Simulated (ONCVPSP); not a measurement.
# Os: ONCV pseudisation with PBE, scalar-relativistic reference atom.

Os (Z = 76), optimised norm-conserving Vanderbilt (ONCV), made with ONCVPSP 4.0.1 (PBE, scalar-relativistic). Core [Kr] 4d10 4f14, reference 5s2 5p6 5d6 (charge +2). Waves: 5s: rc 1.65 bohr, ncon 5, nbas 8, qcut 8.5 1/bohr, 2 projectors, debl 1.8 Ha; 5p: rc 1.30 bohr, ncon 4, nbas 8, qcut 5.7 1/bohr, 2 projectors, debl 3.8 Ha; 5d: rc 1.30 bohr, ncon 5, nbas 8, qcut 7.8 1/bohr, local. Local part: the d channel. Core correction: Teter function, fcfact 5, rcfact 1.5.

In the s channel the program set the typed energies aside and used -3.995, 0.050 Ha.

(1) Estimate the cutoffs (Ha) at which the residual kinetic energy of the hardest occupied pseudo-wave falls to 1 and 0.1 mHa per electron.

(2) What does a ghost test show?

(3) Which valence shell sets the plane-wave cutoff?

(4) Tests: 5s2 5p6 5d6 6s2; 5s2 5p6 5d6 6s1; 5s2 5p6 5d5; 5s2 5p5 5d6 6s2. Which has the largest error in its energy relative to the reference configuration, and how large is it?

Results:

(1) 104 Ha and 125 Ha.

(2) No bound ghost flagged; no localised positive-energy state flagged.

(3) 5p: 104 Ha for 1 mHa per electron, against 28 Ha for 5s.

(4) 5s2 5p5 5d6 6s2, with -116 meV (all-electron minus pseudo) on +30.42 eV.

Time and hardware: the ONCVPSP run behind this took 3.1 s on one thread (processor not recorded).
